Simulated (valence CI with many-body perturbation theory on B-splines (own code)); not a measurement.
Results of a calculation; reference values are marked as such.
## Run record, Cf48+

Level of theory: valence CI with perturbative core correlation (CI+MBPT): four valence electrons over a frozen Dirac-Fock core [Kr] 4d10, a basis of 7 s, 7 p, 7 d, 7 f, 4 g, 2 h functions for each j, with the one-electron correlation potential Σ1 (screened to all orders), the two-electron term Σ2, the three-electron term Σ3, Breit, model QED; selected single and double excitations, second order for the rest, scaled by the run's own slope (own B-spline code, finite nucleus).

Command, and the settings that its task file holds:

```sh
python run_cv.py task.json out
```

```
atom Cf  Z=98  mass_number=251  rms_radius_fm=5.8435
core [Kr] 4d10
valence 4f4
avg = 1
basis = M
beyond = 1
breit = 1
cap = 32000
capref = 2200
cscale = 1
de = 0.0
dress = 0
eps = 2e-08
extrap = 1
h = 0.27
hh = 1
l2 = 3
lcore = 6
maxit = 60
n2 = 5
natural = 1
nlev = 190
nno = [4, 4, 4, 5, 3, 2]
nroot = 40
nsp = [3, 3, 3, 2, 1, 0]
pt2 = 1
qed = 1
rpa = 1
s1 = 1
s2 = 1
s3 = 1
screen = 1
tol = 2e-05
whole = 1
```

Roughly how long does this run take on one core of Intel(R) Xeon(R) Processor @ 2.30GHz, and how much memory?

2.8 min on 1 thread of Intel(R) Xeon(R) Processor @ 2.30GHz, with other jobs on the host, peak memory 1.4 GiB.

Log. The first blocks belong to the next ion, which gives the ionisation energy. Fields: 2J, parity (1 odd), roots, reference size, generating configurations, candidates as configurations/state functions, variational space P, stored matrix elements, Davidson steps; e2 is the range of second-order energies in hartree. The first line gives the box (bohr), its intervals, the orbitals and the steps of their self-consistent field. Window is the range of levels sought, series limit the energy at which the first omitted orbital would enter, core excitation an estimate of the first excitation out of the core, left out the lowest levels not solved, and shifts from estimates the range by which levels moved from their first estimate, all in cm⁻¹.

```
rmax 3.0 intervals 57 orbitals 61 references ['4f4', '4f3 5s', '4f3 5p', '4f3 5d', '4f2 5s2'] scf 4 t 1.9
2J=9 par=1 roots 2 ref 39 generators 3 cand 1808/6103 P 795/2625 nnz 2.2e+06 it 4
2J=9 par=1 roots 2 ref 39 generators 5 cand 1873/6144 P 1242/4161 nnz 4.8e+06 it 4
   second order: generators 7 cand 2282/7600 e2 -0.00002 -0.00000
2J=3 par=1 roots 2 ref 33 generators 4 cand 1794/4745 P 958/2545 nnz 1.9e+06 it 4
2J=3 par=1 roots 2 ref 33 generators 4 cand 852/2233 P 1358/3651 nnz 3.7e+06 it 3
   second order: generators 7 cand 2138/5505 e2 -0.00001 -0.00001
2J=5 par=1 roots 2 ref 42 generators 3 cand 1863/6114 P 893/3030 nnz 2.8e+06 it 4
2J=5 par=1 roots 2 ref 42 generators 4 cand 987/3126 P 1358/4564 nnz 5.7e+06 it 4
   second order: generators 7 cand 2278/7239 e2 -0.00001 -0.00001
reference levels 1472, estimated 423, window 4398168 1/cm; series limit 12242695, core excitation 2748855
2J=8 par=0 roots 21 ref 137 generators 8 cand 4329/42174 P 447/6377 nnz 7.8e+06 it 5
2J=8 par=0 roots 21 ref 137 generators 11 cand 5897/61362 P 2564/29404 nnz 1.5e+08 it 10
   second order: generators 15 cand 8807/109402 e2 -0.00036 -0.00003
2J=4 par=0 roots 18 ref 116 generators 8 cand 4296/34071 P 567/6396 nnz 7.6e+06 it 5
2J=4 par=0 roots 18 ref 116 generators 9 cand 4925/40005 P 3064/27687 nnz 1.3e+08 it 7
   second order: generators 12 cand 5016/44172 e2 -0.00010 -0.00000
2J=10 par=0 roots 16 ref 120 generators 7 cand 4275/39252 P 447/6380 nnz 8.5e+06 it 5
2J=10 par=0 roots 16 ref 120 generators 9 cand 5792/55708 P 2564/28081 nnz 1.4e+08 it 7
   second order: generators 13 cand 7819/97272 e2 -0.00023 -0.00002
2J=0 par=0 roots 7 ref 30 generators 6 cand 3494/6838 P 2773/6399 nnz 5.8e+06 it 4
2J=0 par=0 roots 7 ref 30 generators 7 cand 3128/6782 P 3615/8073 nnz 8.6e+06 it 4
   second order: generators 13 cand 6325/17451 e2 -0.00002 -0.00000
2J=2 par=0 roots 8 ref 72 generators 6 cand 4174/22461 P 925/6400 nnz 7.7e+06 it 4
2J=2 par=0 roots 8 ref 72 generators 7 cand 4466/24514 P 2993/18195 nnz 5.3e+07 it 5
   second order: generators 12 cand 8978/65268 e2 -0.00006 -0.00001
2J=12 par=0 roots 14 ref 100 generators 6 cand 4097/33152 P 477/6369 nnz 9e+06 it 5
2J=12 par=0 roots 14 ref 100 generators 7 cand 3870/29600 P 2794/26976 nnz 1.4e+08 it 6
   second order: generators 10 cand 6425/71330 e2 -0.00013 -0.00001
2J=14 par=0 roots 8 ref 70 generators 5 cand 3709/25284 P 587/6380 nnz 8.7e+06 it 4
...
2J=16 par=1 roots 4 ref 25 generators 3 cand 2118/12928 P 2430/14683 nnz 3.8e+07 it 5
   second order: generators 11 cand 7517/58784 e2 -0.00003 -0.00002
2J=0 par=1 roots 2 ref 22 generators 2 cand 2924/6110 P 1993/4336 nnz 3.1e+06 it 4
2J=0 par=1 roots 2 ref 22 generators 2 cand 2171/4293 P 2646/5915 nnz 5.4e+06 it 4
   second order: generators 6 cand 4848/12603 e2 -0.00002 -0.00001
2J=18 par=1 roots 1 ref 12 generators 1 cand 1604/8750 P 985/4785 nnz 4.5e+06 it 4
2J=18 par=1 roots 1 ref 12 generators 1 cand 1236/6472 P 1430/7365 nnz 1.1e+07 it 4
   second order: generators 4 cand 4901/31190 e2 -0.00003 -0.00003
left out: unestimated 6407360, estimated 4677532, shifts from estimates -114 to 124
operators 3.9
```

The Davidson iterations converged.

The last digits are not significant, and no measured levels were compared; by estimate large intervals hold to a few tenths of a per cent, small ones and those within an open d or f shell to about a per cent. The list stops below the first excitations out of the core.

```yaml
Valence_energy: -391.2692 hartree
Ionisation_energy: "2533.9 eV (NIST: 2490 ± 120 eV (theoretical))"
Reference_configurations_for_the_orbitals: 4f4, 4f3 5s, 4f3 5p, 4f3 5d, 4f2 5s2
Radial_orbitals: 61
Box_radius: 3.047 bohr
Largest_variational_space: 31994
Lowest_levels: (4f5/2^4) J=4 0.000, (4f5/2^4) J=2 6.110, (4f5/2^3 4f7/2) J=5 [a] 16.693, (4f5/2^4) J=0 18.895, (4f5/2^3 4f7/2) J=4 [a] 20.373, (4f5/2^3 4f7/2) J=1 [a] 21.675, (4f5/2^3 4f7/2) J=6 [a] 21.946, (4f5/2^3 4f7/2) J=7 23.072, (4f5/2^3 4f7/2) J=3 [a] 23.370, (4f5/2^3 4f7/2) J=2 [a] 23.777, (4f5/2^3 4f7/2) J=8 23.801, (4f5/2^3 4f7/2) J=3 [b] 24.539, (4f5/2^3 4f7/2) J=2 [b] 25.838, (4f5/2^3 4f7/2) J=5 [b] 28.195 eV
```

Levels are named by their leading jj configuration (3d3/2^4 stands for four electrons in 3d with j = 3/2), which in mixed levels can hold well under half, so a name can repeat and another be missing. Letters in brackets count levels of one name in rising energy.
